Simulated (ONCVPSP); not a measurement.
## neptunium: one change to an ONCV potential, before and after

```
Element                 : Np
Generator               : ONCVPSP 4.0.1
Type                    : optimised norm-conserving Vanderbilt (ONCV)
Functional              : PBEsol
Relativity              : scalar-relativistic
Frozen core             : [Rn]
Valence charge          : 7
Reference configuration : 5f4 6d2 7s1
Partial waves           : 7s: rc 3.75 bohr, ncon 4, nbas 7, qcut 1.3 1/bohr, 2 projectors, debl 3.4 Ha; p scattering state at 0.19 Ha: rc 4.05 bohr, ncon 4, nbas 7, qcut 1.6 1/bohr, 2 projectors, debl 2.6 Ha; 6d: rc 3.35 bohr, ncon 3, nbas 7, qcut 5.3 1/bohr, 2 projectors, debl 0.5 Ha; 5f: rc 1.15 bohr, ncon 4, nbas 7, qcut 8.5 1/bohr, 2 projectors, debl 1.6 Ha
Local potential         : polynomial inside 1.05 bohr (lpopt 5, dvloc0 0 Ha)
Core correction         : polynomial model core, fcfact 0.15
```

In the p channel the program set the typed energies aside and used 0.050, 2.650 Ha.

Change: functional LDA (Perdew-Wang 92).

Cutoffs: the cutoffs (Ha) at which the residual kinetic energy of the hardest occupied pseudo-wave falls to 1 and 0.1 mHa per electron; they do not see the model core or the augmentation charge, which bear on the density cutoff. Errors are all-electron minus pseudo energies relative to the spin-unpolarised reference configuration.

Task: What does the change do?

Result: The potential gets neither clearly harder nor softer (140 Ha and 161 Ha → 140 Ha and 161 Ha); both files keep a bound ghost (f, p, s); the number of tests with a reliable result goes from 3 to 4; of the 3 tests that both files solve, the error grows in 0 and shrinks in 2 by more than 15 % and 0.3 meV (median size 17.3 → 13.9 meV).

```tsv
quantity	base	changed
cutoff, loose	140 Ha	140 Ha
cutoff, tight	161 Ha	161 Ha
loose cutoff by channel	s 5.9 Ha, d 4.9 Ha, f 140 Ha	s 6.1 Ha, d 4.9 Ha, f 140 Ha
bound ghosts	s, p, f	s, p, f
GHOST(+) flags under 300 eV	d at 2.7 eV, p at 22.5 eV, s at 113.8 eV	d at 4.2 eV, p at 22.9 eV, s at 114.0 eV
tests with a reliable result	3 of 4	4 of 4
error for 5f4 6d1 7s2, meV [ΔE -2.12 → -2.13 eV]	+3.2	+3.4
error for 5f4 6d1 7s1, meV [ΔE 4.74 → 4.91 eV]	-17	-14
error for 5f4 6d1 7s0, meV [ΔE 16.97 → 17.46 eV]	-101	-76
s: phases at 3.81 bohr within 0.05 rad from the reference energy up to (Ha; the scan ends near 5)	n/a	n/a
p: phases at 4.12 bohr within 0.05 rad from the reference energy up to (Ha; the scan ends near 5)	0.5	0.5
d: phases at 3.40 bohr within 0.05 rad from the reference energy up to (Ha; the scan ends near 5)	3.5	3.5
f: phases at 1.17 bohr within 0.05 rad from the reference energy up to (Ha; the scan ends near 5)	to the end of the scan	to the end of the scan
rms error of d²Exc/dni dnj with the model core, mHa	9.97	10.19
```

 A true bound ghost makes a file unfit for plane-wave use even where its test errors are small: the radial tests pick states by their node count and pass the ghost by.

The phases are scanned on a grid, which can step over a narrow ghost, so a range of agreement may be shorter than given.

Time and hardware: of two timed runs behind this, the shorter needed 8.4 s of wall time and the longer 8.7 s, on one thread (processor not recorded).
